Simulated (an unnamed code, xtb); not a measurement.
Bond length: GFN2-xTB against PBE0-D3(BJ) for 6 species with C–C bonds (Å; each level at its own relaxed geometries; xtb for GFN2-xTB; the unnamed code for the rest; where no basis is named, def2-TZVP; DFT functionals carry a dispersion term only where D3 is named).

```json
[
 {"species": "C4H4B2 (SMILES b1cbccc1), singlet", "quantity": "mean C–C bond", "GFN2-xTB": "1.400", "PBE0-D3(BJ)": "1.411", "GFN2-xTB − PBE0-D3(BJ)": "-0.011"},
 {"species": "C2Ge2, [C]1=[Ge]2[Ge]=[C]12 (Cs), singlet", "quantity": "mean C–C bond", "GFN2-xTB": "1.305", "PBE0-D3(BJ)": "1.303", "GFN2-xTB − PBE0-D3(BJ)": "+0.001"},
 {"species": "C7H7 (charge +1) (SMILES [CH+]1C=CC=CC=C1), singlet", "quantity": "mean C–C bond", "GFN2-xTB": "1.391", "PBE0-D3(BJ)": "1.389", "GFN2-xTB − PBE0-D3(BJ)": "+0.002"},
 {"species": "C5H10S, C[C@@H]1SC1(C)C (C1), singlet", "quantity": "mean C–C bond", "GFN2-xTB": "1.503", "PBE0-D3(BJ)": "1.499", "GFN2-xTB − PBE0-D3(BJ)": "+0.004"},
 {"species": "C3H8O (SMILES CCCO), singlet", "quantity": "mean C–C bond", "GFN2-xTB": "1.527", "PBE0-D3(BJ)": "1.518", "GFN2-xTB − PBE0-D3(BJ)": "+0.009"},
 {"species": "[C2H7O]+ (SMILES CC[OH2+]), singlet", "quantity": "mean C–C bond", "GFN2-xTB": "1.506", "PBE0-D3(BJ)": "1.490", "GFN2-xTB − PBE0-D3(BJ)": "+0.017"}
]
```

Over these rows GFN2-xTB lies above PBE0-D3(BJ) in 5 and below it in 1. Mean signed difference +0.004 Å (median +0.003), mean absolute 0.007 Å. Range: -0.011 (C4H4B2 (SMILES b1cbccc1), singlet) to +0.017 ([C2H7O]+ (SMILES CC[OH2+]), singlet); nearest: C2Ge2, [C]1=[Ge]2[Ge]=[C]12 (Cs), singlet.

PBE0-D3(BJ) is itself an approximate functional, so these are differences between two approximations. How the rows were picked: each rests on the lowest structure that PBE0-D3(BJ) found for a species, here main-group singlets alone whose bonds of this kind lie within 0.06 Å of each other, and only if it has the bonds drawn (isomer and cluster sets apart). 9 such values of this class stand on points that pass the checks (modes over 15 cm⁻¹, clear bonding, no singlet with degenerate open orbitals and, where defined, T1 under 0.022 for singlets or 0.03 for open shells and <S²> within 0.1 of the pure value); species with a large T1 in CCSD(T) are not taken. For 6 of them GFN2-xTB reaches like points (same bonds, angles within 12°, torsions within 30°, angle sums at three-coordinate atoms within 8°) that pass too; the other 3 are left out, so the spread may be understated. All of them are shown. Differences are taken before rounding.

C2Ge2, [C]1=[Ge]2[Ge]=[C]12 (Cs), singlet: The multiplicity was held at 1; other spin states were not compared, and one may lie lower.
